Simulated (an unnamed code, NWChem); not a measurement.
## How basis sets differ on CH3F3Si (methyltrifluorosilane)

CH3F3Si: 8 atoms, total charge 0, spin state singlet. As SMILES, `C[Si](F)(F)F`. Geometry: relaxed at PBE0-D4/def2-TZVP.

Each level gives the HOMO–LUMO gap (eV). The values are calculated.

```
                          level          kind  program  value (eV)  CPU time
                      HF/STO-3G  Hartree–Fock   NWChem       23.39         –
                       HF/3-21G  Hartree–Fock   NWChem       19.96         –
HF/6-31G* (spherical functions)  Hartree–Fock  unnamed       19.19     3.1 s
                    HF/def2-SVP  Hartree–Fock   NWChem       18.47         –
                   HF/def2-TZVP  Hartree–Fock  unnamed       17.63     2.8 s
```

The values span 17.63 to 23.39 eV. A Hartree–Fock LUMO above zero doesn't converge with the basis: it sinks as sets grow more diffuse. Orbital gaps aren't excitation energies. CPU times are rough (shared hosts, several kinds of processor): they show what a rung costs within a factor of a few.

Wall-clock times with 8 atoms in the input: unnamed code (2 runs), 2.8 to 3.3 s each. They ran on one thread of AMD EPYC / Arm Neoverse / Intel Xeon processors. Each time covers all that its run computed. The machines were shared with other jobs. The unnamed code was a development build.
